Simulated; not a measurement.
Species: Am+. Configuration: [Rn] 5f7 7s1. Method: scalar-relativistic Kohn-Sham, Slater X-alpha with alpha = 0.705, spin-unpolarised, spherical densities, finite nucleus; Fermi nuclear charge, rms radius 5.9048 fm; computed with a radial shooting solver on a logarithmic mesh with Libxc functionals.

Normalised radial functions P(r) = r R(r), r in bohr:

r,7s,5f
0.001888,0.0349,0.0000
0.003051,0.0423,0.0000
0.004891,0.0455,0.0000
0.007905,0.0378,0.0001
0.01277,0.0109,0.0004
0.02048,-0.0340,0.0019
0.0331,-0.0674,0.0093
0.05349,-0.0248,0.0397
0.08575,0.0793,0.1332
0.1386,0.0415,0.3263
0.224,-0.1278,0.4669
0.3591,0.0416,0.1741
0.5803,0.1523,-0.5413
0.9377,-0.2392,-0.9248
1.503,-0.1110,-0.7013
2.43,0.4694,-0.3311
3.926,0.5528,-0.1053
6.295,0.2065,-0.0195
10.17,0.0193,-0.0012

7s: eigenvalue -8.603 eV, 6 radial nodes at r = 0.0145, 0.0601, 0.154, 0.337, 0.712, 1.65 bohr, <r> = 3.72 bohr, 90 % of the charge inside 5.40 bohr. 5f: eigenvalue -8.305 eV, 1 radial node at r = 0.409 bohr, <r> = 1.34 bohr, 90 % of the charge inside 2.21 bohr.

Timing: the calculation behind this took 0.35 s (wall time) on one thread (processor not recorded).
